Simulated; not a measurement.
Reactions of CH₈AlNSi (`C[SiH2][NH][AlH2]`).

Computed with an electronic-structure code on PBE0-D4/def2-TZVP structures; ΔE is electronic, products minus reactants. CCSD(T)/CBS adds triple-zeta CCSD(T) − MP2 to the extrapolated MP2 energy (def2 sets, frozen cores). This one scheme is used for every species. DFT in def2-TZVPP. For As, Br, Ge outer-core shells are correlated without core-valence functions, which leaves a few kJ/mol of doubt a bond. Scalar relativity is left out up to krypton. One conformer a species, not always the lowest. Close contacts that the SMILES don't draw, and that count in the energies: Al···F 2.01 Å in `FC[SiH2][NH][AlH2]`; Al···F 2.01 Å in `CB(F)[NH][AlH2]`.

| reaction | ωB97M-V (kJ/mol) | B2PLYP (kJ/mol) | CCSD(T)/CBS(def2) (kJ/mol) |
| --- | --- | --- | --- |
| `C[SiH2][NH][AlH2]` + `[NH2][GeH3]` → `C[SiH2][NH][GeH3]` + `[NH2][AlH2]` | -3 | -3 | -4 |
| `C[SiH2][NH][AlH2]` + `OCC(O)CF` → `FC[SiH2][NH][AlH2]` + `CC(O)CO` | 4 | 9 | 4 |
| `C[SiH2][NH][AlH2]` + `BB(C)F` → `B[SiH2]C` + `CB(F)[NH][AlH2]` | -65 | -60 | -66 |
| `C[SiH2][NH][AlH2]` + HBr → `[AlH2][Br]` + `C[SiH2]N` | -58 | -58 | -58 |
| `C[SiH2][NH][AlH2]` + `FCOCCCl` → `[AlH2][O]CCCl` + `C[SiH2]NCF` | -32 | -35 | -33 |
| `C[SiH2][NH][AlH2]` + `[AsH3]` → `C[SiH2][AsH2]` + `[NH2][AlH2]` | 28 | 28 | 26 |
| `C[SiH2][NH][AlH2]` + `[F][Al]([SiH3])[Cl]` → `C[SiH2][Al]([F])[Cl]` + `[AlH2][NH][SiH3]` | 8 | 8 | 9 |
| `C[SiH2][NH][AlH2]` + `N[SiH3]` → `[NH2][AlH2]` + `C[SiH2]N[SiH3]` | -4 | -3 | -4 |
| `C[SiH2][NH][AlH2]` + `OC1=NCN1` → `CN1CN=C1O` + `[AlH2][NH][SiH3]` | 66 | 63 | 65 |
| `C[SiH2][NH][AlH2]` + `N[Si](N)([SiH3])[SiH3]` → `N[Si](N)([AlH2])[SiH3]` + `C[SiH2]N[SiH3]` | 66 | 66 | 65 |

Largest T1 diagnostic: 0.013, for `OC1=NCN1`.

Wall-clock times of runs on species here (2 to 15 atoms): PBE0-D4/def2-TZVPP single point (27 runs), 0.35 to 6.5 s each on 2 to 4 threads, plus one NVIDIA H100 GPU for 2 of the runs; PBE0-D4/def2-TZVP vibrational analysis (20 runs), 3.5 s to 3.1 min each on 2 to 4 threads. They ran on various AMD EPYC, Arm Neoverse and Intel Xeon processors (where recorded). Some hosts and some GPUs were shared, and the program was a development build.
